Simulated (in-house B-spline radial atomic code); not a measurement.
## Ac3+: [Ar] 3d10 4s1 4p6 4d10 4f14 5s2 (5p1/2)1 (5p3/2)4 5d10 6s2 6p6 7s2 (with a hole in an inner shell)

Level of theory: Dirac-Kohn-Sham PBE, spherical fractional occupations, Fermi nucleus of rms radius 5.66974 fm; calculated with a radial B-spline atomic code at the basis-set limit.

Screening seen three ways: the hydrogenic charge with the same mean radius, Z_r = [3n² - l(l+1)]/(2<r>), the one with the same energy, Z_e = n√(-2ε), and Slater's rules. Values are occupation-weighted means over j. An effective charge above Z reflects the relativistic contraction of the inner shells.

| shell | electrons | ε (eV) | <r> (bohr) | Z_r | Z_e | Slater |
| --- | --- | --- | --- | --- | --- | --- |
| 1s | 2 | -106850 | 0.01433 | 104.64 | 88.62 | 88.70 |
| 2s | 2 | -19774 | 0.05945 | 100.92 | 76.25 | 84.85 |
| 2p | 6 | -16900 | 0.05486 | 91.13 | 70.49 | 84.85 |
| 3s | 2 | -4988.7 | 0.1546 | 87.32 | 57.45 | 77.75 |
| 3p | 6 | -4168.7 | 0.1573 | 79.49 | 52.51 | 77.75 |
| 3d | 10 | -3302.4 | 0.1441 | 72.85 | 46.74 | 67.85 |
| 4s | 1 | -1291.7 | 0.3366 | 71.31 | 38.98 | 61.60 |
| 4p | 6 | -1018.1 | 0.3588 | 64.10 | 34.60 | 61.60 |
| 4d | 10 | -697.2 | 0.3748 | 56.03 | 28.63 | 50.85 |
| 4f | 14 | -369.46 | 0.3735 | 48.19 | 20.84 | 39.45 |
| 5s | 2 | -315.2 | 0.7029 | 53.35 | 24.07 | 32.55 |
| 5p | 5 | -222.92 | 0.792 | 46.08 | 20.24 | 32.55 |
| 5d | 10 | -126.37 | 0.9191 | 37.54 | 15.24 | 19.85 |
| 6s | 2 | -75.425 | 1.498 | 36.06 | 14.13 | 13.10 |
| 6p | 6 | -52.285 | 1.763 | 30.06 | 11.76 | 13.10 |
| 7s | 2 | -24.563 | 3.192 | 23.03 | 9.41 | 5.85 |

The least bound orbital is 7s1/2 at -24.56 eV, and it is also the most diffuse (<r> = 3.192 bohr). The part-filled 4s shell lies below the filled 7s shell in orbital energy.

For the 1s electron the small component carries 11.8 % of the norm, the zero-frequency Breit interaction raises the level by 454.5 eV, self-energy by 306.7 eV, and vacuum polarisation lowers it by 72.95 eV.

Timing: the calculation behind this took 1.5 s of wall time on one thread (processor not recorded).
